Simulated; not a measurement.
C12H16O32Ti6⁻ (started as a model of: Ti6O4(OH)4(O2CH)12). The state is a doublet with charge -1. Geometry PBE-D4/def2-SVP, that of the neutral singlet; atoms count from 1.

Cartesian coordinates in Å:
```
Ti 1.026 0.493 2.053
Ti -1.026 -0.493 -2.053
Ti 0.903 -2.166 0.069
Ti -0.903 2.166 -0.069
Ti 1.909 0.760 -1.137
Ti -1.908 -0.760 1.136
O 2.162 -0.514 0.555
O 0.009 -1.027 1.376
O 0.858 1.443 0.358
O -1.006 1.070 1.758
O 0.754 -0.802 -1.318
O -1.144 -1.926 -0.478
O -0.012 1.371 -1.835
O -1.620 0.385 -0.416
O 2.152 -0.971 3.078
O 2.067 -2.799 1.716
C 2.377 -2.180 2.776
O 0.845 2.411 2.919
O -0.479 3.562 1.461
C 0.253 3.444 2.487
O 2.953 1.359 2.117
O 3.559 1.541 -0.075
C 3.716 1.712 1.170
O 0.043 0.081 3.878
O -1.973 -0.779 3.247
C -1.087 -0.449 4.090
O -0.756 -2.376 -2.972
O 0.571 -3.525 -1.515
C -0.063 -3.368 -2.600
O -2.242 0.936 -3.024
O -2.158 2.763 -1.661
C -2.567 2.105 -2.662
O -0.001 -0.183 -3.875
O 2.015 0.678 -3.245
C 1.175 0.236 -4.083
O -2.996 -1.257 -2.120
O -3.601 -1.441 0.072
C -3.805 -1.499 -1.177
O 2.770 -2.587 -0.825
O 3.461 -0.577 -1.655
C 3.552 -1.827 -1.469
O -0.131 -3.739 1.025
O -2.063 -2.773 1.761
C -1.236 -3.725 1.645
O 0.180 3.761 -0.931
O 2.112 2.796 -1.664
C 1.338 3.773 -1.443
O -2.817 2.564 0.730
O -3.509 0.554 1.557
C -3.653 1.778 1.267
H 3.081 -0.733 0.791
H -1.433 1.524 2.505
H -1.631 -2.744 -0.681
H -0.017 1.953 -2.615
H 2.941 -2.775 3.540
H 0.378 4.371 3.105
H 4.663 2.228 1.475
H -1.345 -0.634 5.164
H -0.021 -4.228 -3.317
H -3.301 2.632 -3.324
H 1.511 0.231 -5.152
H -4.831 -1.825 -1.487
H 4.452 -2.321 -1.918
H -1.528 -4.687 2.140
H 1.720 4.778 -1.759
H -4.643 2.230 1.535
```

Single mean-field runs in def2-SVP are fitted with def2-universal-jkfit.

(1) Estimate the Mulliken populations of the heavy atoms from the PBE0/def2-SVP orbitals of the program.

(2) Where does the spin sit?

(3) And the Mayer bond orders between heavy atoms (over 0.3, the first 40 of 72)?

Results:

(1) 
```
atom  charge (e)  spin (α − β)  d electrons
 Ti1        1.06          0.10         1.95
 Ti2        1.06          0.10         1.95
 Ti3        1.06          0.10         1.95
 Ti4        1.06          0.10         1.95
 Ti5        1.05          0.47         2.01
 Ti6        1.05          0.47         2.01
  O7       -0.44         -0.01            –
  O8       -0.56         -0.06            –
  O9       -0.56         -0.06            –
 O10       -0.44         -0.01            –
 O11       -0.56         -0.06            –
 O12       -0.44         -0.01            –
 O13       -0.44         -0.01            –
 O14       -0.56         -0.06            –
 O15       -0.36          0.00            –
 O16       -0.36          0.00            –
 C17        0.35          0.00            –
 O18       -0.36          0.00            –
 O19       -0.36          0.00            –
 C20        0.35          0.00            –
 O21       -0.36          0.00            –
 O22       -0.36          0.00            –
 C23        0.35          0.00            –
 O24       -0.36          0.00            –
 O25       -0.36          0.00            –
 C26        0.35          0.00            –
 O27       -0.36          0.00            –
 O28       -0.36          0.00            –
 C29        0.35          0.00            –
 O30       -0.36          0.00            –
 O31       -0.36          0.00            –
 C32        0.35          0.00            –
 O33       -0.36          0.00            –
 O34       -0.36          0.00            –
 C35        0.35          0.00            –
 O36       -0.36          0.00            –
 O37       -0.36          0.00            –
 C38        0.35          0.00            –
 O39       -0.36          0.00            –
 O40       -0.36          0.00            –
 C41        0.35          0.00            –
 O42       -0.36          0.00            –
 O43       -0.36          0.00            –
 C44        0.35          0.00            –
 O45       -0.36          0.00            –
 O46       -0.36          0.00            –
 C47        0.35          0.00            –
 O48       -0.36          0.00            –
 O49       -0.36          0.00            –
 C50        0.35          0.00            –
```
Mulliken values depend strongly on the basis.

(2) Summed by element: Ti 1.33, O -0.33, C 0.01, H 0.00, of 1 unpaired in all. Largest on single atoms: Ti6 0.47, Ti5 0.47, Ti3 0.10.

(3) Ti1–O7 0.46 (2.13 Å); Ti1–O8 0.78 (1.95 Å); Ti1–O9 0.78 (1.95 Å); Ti1–O10 0.46 (2.13 Å); Ti1–O15 0.53 (2.11 Å); Ti1–O18 0.53 (2.11 Å); Ti1–O21 0.54 (2.11 Å); Ti1–O24 0.53 (2.11 Å); Ti2–O11 0.78 (1.95 Å); Ti2–O12 0.46 (2.13 Å); Ti2–O13 0.46 (2.13 Å); Ti2–O14 0.78 (1.95 Å); Ti2–O27 0.53 (2.11 Å); Ti2–O30 0.53 (2.11 Å); Ti2–O33 0.54 (2.11 Å); Ti2–O36 0.53 (2.11 Å); Ti3–O7 0.46 (2.13 Å); Ti3–O8 0.78 (1.95 Å); Ti3–O11 0.78 (1.95 Å); Ti3–O12 0.46 (2.13 Å); Ti3–O16 0.53 (2.11 Å); Ti3–O28 0.53 (2.11 Å); Ti3–O39 0.54 (2.11 Å); Ti3–O42 0.54 (2.11 Å); Ti4–O9 0.78 (1.95 Å); Ti4–O10 0.46 (2.13 Å); Ti4–O13 0.46 (2.13 Å); Ti4–O14 0.78 (1.95 Å); Ti4–O19 0.53 (2.11 Å); Ti4–O31 0.53 (2.11 Å); Ti4–O45 0.54 (2.11 Å); Ti4–O48 0.54 (2.11 Å); Ti5–O7 0.42 (2.13 Å); Ti5–O9 0.69 (1.95 Å); Ti5–O11 0.69 (1.95 Å); Ti5–O13 0.42 (2.13 Å); Ti5–O22 0.49 (2.11 Å); Ti5–O34 0.49 (2.11 Å); Ti5–O40 0.49 (2.11 Å); Ti5–O46 0.49 (2.11 Å).
